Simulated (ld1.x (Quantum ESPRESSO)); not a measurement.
## Building the TM potential for Md (PBE, fully relativistic).

Input for ld1.x (Quantum ESPRESSO) 7.5:

```
&input
   title='Md', zed=101., rel=2, dft='PBE', iswitch=3,
   config='[Rn] 5f13 6d0 7s1.5 7p0', rel_dist='average',
   nld=7, rlderiv=2.95, eminld=-13.0, emaxld=5.0, deld=0.04
 /
 &inputp
   pseudotype=2, tm=.true., lloc=0,
   nlcc=.true., rcore=1.05,
   file_pseudopw='Md.UPF', file_wfcaegen='ae.wfc', file_wfcncgen='nc.wfc', file_beta='beta', file_chi='chi'
 /
4
6P  2  1   6.00   0.00  2.70  2.70  0.0
5D  3  2  10.00   0.00  1.20  1.20  0.0
5F  4  3  13.00   0.00  1.45  1.45  0.0
6S  1  0   2.00   0.00  1.80  1.80  0.0
 &test
   configts(1)='5d10 5f13 6s2 6p6 6d0 7s1.5 7p0'
 /
```

Command:

```bash
ld1.x < Md.in > Md.out
```

Resulting log (shortened: banner, matrices, multipoles, cross overlaps and the repeated all-electron block are left out):

```
Program LD1 v.7.5
     --------------------------- All-electron run ----------------------------

     Md
     dirac relativistic calculation

     atomic number is101.00
     dft =PBE   lsd =0 sic =0 latt =0  beta=0.20 tr2=1.0E-14
     Exchange-correlation= PBE
                           (   1   4   3   4   0   0   0)
     mesh =1299 r(mesh) = 100.47204 a.u. xmin = -7.00 dx = 0.01250
     1 Ry =  13.60569312 eV, c = 137.03599908

     n l j   nl                  e(Ry)          e(Ha)          e(eV)
     Spin orbit split results
     1 0 0.5 1S 1( 2.00)    -10748.8344     -5374.4172   -146245.3426
     2 0 0.5 2S 1( 2.00)     -2082.4100     -1041.2050    -28332.6312
     2 1 0.5 2P 1( 2.00)     -2012.3151     -1006.1576    -27378.9423
     2 1 1.5 2P 1( 4.00)     -1558.8151      -779.4076    -21208.7604
     3 0 0.5 3S 1( 2.00)      -540.6748      -270.3374     -7356.2548
     3 1 0.5 3P 1( 2.00)      -509.1148      -254.5574     -6926.8602
     3 1 1.5 3P 1( 4.00)      -402.0627      -201.0314     -5470.3421
     4 0 0.5 4S 1( 2.00)      -144.9302       -72.4651     -1971.8763
     4 1 0.5 4P 1( 2.00)      -130.3887       -65.1944     -1774.0288
     4 1 1.5 4P 1( 4.00)      -101.1968       -50.5984     -1376.8520
     3 2 1.5 3D 1( 4.00)      -354.6068      -177.3034     -4824.6706
     3 2 2.5 3D 1( 6.00)      -334.2519      -167.1259     -4547.7282
     5 0 0.5 5S 1( 2.00)       -33.5122       -16.7561      -455.9566
     5 1 0.5 5P 1( 2.00)       -27.5056       -13.7528      -374.2332
     5 1 1.5 5P 1( 4.00)       -19.8853        -9.9426      -270.5528
     4 2 1.5 4D 1( 4.00)       -78.8834       -39.4417     -1073.2640
     4 2 2.5 4D 1( 6.00)       -73.7445       -36.8722     -1003.3446
     6 0 0.5 6S 1( 2.00)        -4.7725        -2.3863       -64.9337
     5 2 1.5 5D 1( 4.00)       -11.2592        -5.6296      -153.1893
     5 2 2.5 5D 1( 6.00)       -10.1397        -5.0699      -137.9578
     4 3 2.5 4F 1( 6.00)       -44.3404       -22.1702      -603.2815
     4 3 3.5 4F 1( 8.00)       -42.9044       -21.4522      -583.7436
     6 1 0.5 6P 1( 2.00)        -2.9961        -1.4980       -40.7637
     6 1 1.5 6P 1( 4.00)        -1.8531        -0.9265       -25.2124
     5 3 2.5 5F 1( 5.57)        -0.7148        -0.3574        -9.7248
     5 3 3.5 5F 1( 7.43)        -0.5575        -0.2788        -7.5854
     6 2 1.5 6D 1( 0.00)        -0.2503        -0.1252        -3.4057
     6 2 2.5 6D 1( 0.00)        -0.2135        -0.1068        -2.9053
     7 0 0.5 7S 1( 1.50)        -0.4999        -0.2500        -6.8017
     7 1 0.5 7P 1( 0.00)        -0.2610        -0.1305        -3.5518
     7 1 1.5 7P 1( 0.00)        -0.1966        -0.0983        -2.6748
     Averaged results
     1 0     1S 1( 2.00)    -10748.8344     -5374.4172   -146245.3426
     2 0     2S 1( 2.00)     -2082.4100     -1041.2050    -28332.6312
     2 1     2P 1( 6.00)     -1709.9818      -854.9909    -23265.4877
     3 0     3S 1( 2.00)      -540.6748      -270.3374     -7356.2548
     3 1     3P 1( 6.00)      -437.7468      -218.8734     -5955.8481
     4 0     4S 1( 2.00)      -144.9302       -72.4651     -1971.8763
     4 1     4P 1( 6.00)      -110.9274       -55.4637     -1509.2442
     3 2     3D 1(10.00)      -342.3938      -171.1969     -4658.5052
     5 0     5S 1( 2.00)       -33.5122       -16.7561      -455.9566
     5 1     5P 1( 6.00)       -22.4254       -11.2127      -305.1130
     4 2     4D 1(10.00)       -75.8001       -37.9000     -1031.3123
     6 0     6S 1( 2.00)        -4.7725        -2.3863       -64.9337
     5 2     5D 1(10.00)       -10.5875        -5.2938      -144.0504
     4 3     4F 1(14.00)       -43.5198       -21.7599      -592.1170
     6 1     6P 1( 6.00)        -2.2341        -1.1170       -30.3961
     5 3     5F 1(13.00)        -0.6249        -0.3125        -8.5023
     6 2     6D 1( 0.00)        -0.2282        -0.1141        -3.1055
     7 0     7S 1( 1.50)        -0.4999        -0.2500        -6.8017
     7 1     7P 1( 0.00)        -0.2181        -0.1090        -2.9671

     final scf error:  1.8E-15 reached in  31 iterations

     Etot =  -71715.903676 Ry,  -35857.951838 Ha, -975744.577448 eV

     Ekin =   93773.018822 Ry,   46886.509411 Ha, 1275846.917314 eV
     Encl = -190697.051359 Ry,  -95348.525680 Ha,-2594565.560256 eV
     Eh   =   26353.638548 Ry,   13176.819274 Ha,  358559.518756 eV
     Exc  =   -1145.509686 Ry,    -572.754843 Ha,  -15585.453262 eV

     normalization and overlap integrals

     s(1S/1S) =  1.000000  <r> =   0.0118  <r2> =    0.0002  r(max) =   0.0067
     s(2S/2S) =  1.000000  <r> =   0.0485  <r2> =    0.0029  r(max) =   0.0417
     s(2P/2P) =  1.000000  <r> =   0.0387  <r2> =    0.0019  r(max) =   0.0297
     s(2P/2P) =  1.000000  <r> =   0.0503  <r2> =    0.0031  r(max) =   0.0392
     s(3S/3S) =  1.000000  <r> =   0.1271  <r2> =    0.0187  r(max) =   0.1191
     s(3P/3P) =  1.000000  <r> =   0.1188  <r2> =    0.0166  r(max) =   0.1091
     s(3P/3P) =  1.000000  <r> =   0.1395  <r2> =    0.0226  r(max) =   0.1284
     s(4S/4S) =  1.000000  <r> =   0.2741  <r2> =    0.0850  r(max) =   0.2618
     s(4P/4P) =  1.000000  <r> =   0.2712  <r2> =    0.0839  r(max) =   0.2586
     s(4P/4P) =  1.000000  <r> =   0.3103  <r2> =    0.1094  r(max) =   0.2967
     s(3D/3D) =  1.000000  <r> =   0.1196  <r2> =    0.0168  r(max) =   0.0988
     s(3D/3D) =  1.000000  <r> =   0.1255  <r2> =    0.0184  r(max) =   0.1038
     s(5S/5S) =  1.000000  <r> =   0.5559  <r2> =    0.3458  r(max) =   0.5339
     s(5P/5P) =  1.000000  <r> =   0.5725  <r2> =    0.3684  r(max) =   0.5474
     s(5P/5P) =  1.000000  <r> =   0.6547  <r2> =    0.4814  r(max) =   0.6203
     s(4D/4D) =  1.000000  <r> =   0.3037  <r2> =    0.1062  r(max) =   0.2822
     s(4D/4D) =  1.000000  <r> =   0.3148  <r2> =    0.1139  r(max) =   0.2930
     s(6S/6S) =  1.000000  <r> =   1.2301  <r2> =    1.6941  r(max) =   1.1161
     s(5D/5D) =  1.000000  <r> =   0.7142  <r2> =    0.5796  r(max) =   0.6521
     s(5D/5D) =  1.000000  <r> =   0.7422  <r2> =    0.6261  r(max) =   0.6770
     s(4F/4F) =  1.000000  <r> =   0.2971  <r2> =    0.1025  r(max) =   0.2429
     s(4F/4F) =  1.000000  <r> =   0.3024  <r2> =    0.1060  r(max) =   0.2490
     s(6P/6P) =  1.000000  <r> =   1.3748  <r2> =    2.1335  r(max) =   1.2182
     s(6P/6P) =  1.000000  <r> =   1.6724  <r2> =    3.1725  r(max) =   1.4332
     s(5F/5F) =  1.000000  <r> =   1.0680  <r2> =    1.4214  r(max) =   0.7964
     s(5F/5F) =  1.000000  <r> =   1.1157  <r2> =    1.5735  r(max) =   0.8166
     s(6D/6D) =  1.000000  <r> =   3.2310  <r2> =   12.8971  r(max) =   2.1921
     s(6D/6D) =  1.000000  <r> =   3.5779  <r2> =   15.8252  r(max) =   2.4227
     s(7S/7S) =  1.000000  <r> =   3.6092  <r2> =   14.7560  r(max) =   3.0722
     s(7P/7P) =  1.000000  <r> =   4.7428  <r2> =   25.6771  r(max) =   3.9447
     s(7P/7P) =  1.000000  <r> =   5.6781  <r2> =   36.5972  r(max) =   4.8181

     ------------------------ End of All-electron run ------------------------

     --------------------- Generating NC pseudopotential ---------------------

      Generating local pot.: lloc=0, matching radius rcloc =   1.8000

      Computing core charge for nlcc:

       r > 1.06 : true rho core
       r < 1.06 : rho core = a sin(br)/r    a=   4.71  b=   2.64

      Integrated core pseudo-charge :   3.66

     Fully relativistic calculation: |psi|^2

     Wfc 6P LC norm =  0.99966668 SC norm =  0.00033328 missing  0.00000004

     Wfc 6P LC norm =  0.99977876 SC norm =  0.00022074 missing  0.00000050

     Wfc 5D LC norm =  0.99889933 SC norm =  0.00110067 missing  0.00000000

     Wfc 5D LC norm =  0.99897009 SC norm =  0.00102991 missing  0.00000000

     Wfc 5F LC norm =  0.99944872 SC norm =  0.00055128 missing  0.00000000

     Wfc 5F LC norm =  0.99948245 SC norm =  0.00051725 missing  0.00000030

      Wfc   6P  rcut= 2.677  Using Troullier-Martins method

      Wfc   6P  rcut= 2.677  Using Troullier-Martins method

      Wfc   5D  rcut= 1.203  Using Troullier-Martins method

      Wfc   5D  rcut= 1.203  Using Troullier-Martins method

      Wfc   5F  rcut= 1.433  Using Troullier-Martins method

      Wfc   5F  rcut= 1.433  Using Troullier-Martins method

     ------------------- End of pseudopotential generation -------------------

     Computing logarithmic derivative in   2.94070

       Warning: n=3, l=2 expected 0 nodes, found 1
       Setting wfc to zero for this iteration
       (This warning will only be printed once per wavefunction)

       Warning: n=2, l=1 expected 0 nodes, found 1
       Setting wfc to zero for this iteration
       (This warning will only be printed once per wavefunction)

     Computing logarithmic derivative in   2.94070
     Computing the partial wave expansion
       no projector for channel:   0
     R is outside the sphere for l=    1 j= 0.50
     R is outside the sphere for l=    1 j= 1.50
     R is outside the sphere for l=    2 j= 1.50
     R is outside the sphere for l=    2 j= 2.50
     R is outside the sphere for l=    3 j= 2.50
     R is outside the sphere for l=    3 j= 3.50

     ---------------------- Testing the pseudopotential ----------------------

     Md
     dirac relativistic calculation

     atomic number is101.00   valence charge is 33.00
     dft =PBE   lsd =0 sic =0 latt =0  beta=0.20 tr2=1.0E-14
     mesh =1299 r(mesh) = 100.47204 xmin = -7.00 dx = 0.01250

     n l  j  nl             e AE (Ry)       e PS (Ry)    De AE-PS (Ry)
     3 2 1.5 5D   1( 4.00)      -11.25921      -11.25920       -0.00000
     3 2 2.5 5D   1( 6.00)      -10.13971      -10.13974        0.00003
     4 3 2.5 5F   1( 5.57)       -0.71476       -0.71473       -0.00003
     4 3 3.5 5F   1( 7.43)       -0.55752       -0.55754        0.00002
     1 0 0.5 6S   1( 2.00)       -4.77254       -4.77254        0.00000
     2 1 0.5 6P   1( 2.00)       -2.99607       -2.99607       -0.00000
     2 1 1.5 6P   1( 4.00)       -1.85308       -1.85308        0.00000
     4 2 1.5 6D   1( 0.00)       -0.25031       -0.23899       -0.01133  !
     4 2 2.5 6D   1( 0.00)       -0.21354       -0.21386        0.00032
     2 0 0.5 7S   1( 1.50)       -0.49992       -0.56011        0.06020  !
     3 1 0.5 7P   1( 0.00)       -0.26105       -0.25155       -0.00950  !
     3 1 1.5 7P   1( 0.00)       -0.19659       -0.20035        0.00375

     eps = 1.5E-15  iter = 18

     Etot =  -71715.903676 Ry,  -35857.951838 Ha, -975744.577448 eV
     Etotps =  -975.675634 Ry,    -487.837817 Ha,  -13274.743264 eV

     Ekin =     467.636486 Ry,     233.818243 Ha,    6362.518519 eV
     Encl =   -1797.559133 Ry,    -898.779566 Ha,  -24457.037929 eV
     Ehrt =     851.889397 Ry,     425.944698 Ha,   11590.545707 eV
     Ecxc =     -71.600909 Ry,     -35.800454 Ha,    -974.179994 eV
     (Ecc =      -3.238016 Ry,      -1.619008 Ha,     -44.055456 eV)
     Epseu=    -426.041475 Ry,    -213.020737 Ha,   -5796.589566 eV

     ---------------------- End of pseudopotential test ----------------------
```

A Bessel basis up to 400 Ry misses an occupied level by 1.53 Ry, so cutoffs and ghosts were not judged. The potential misses its own reference levels by up to 0.8 eV. ld1.x takes every shell without a wave as core, so the model core holds the 7s electrons as well and exchange and correlation see them twice. This cancels in the reference configuration, but the file is broken for other ones, and its errors say nothing about a proper core correction.

Generation and configuration tests took about 3.8 s on one core of a shared server CPU.
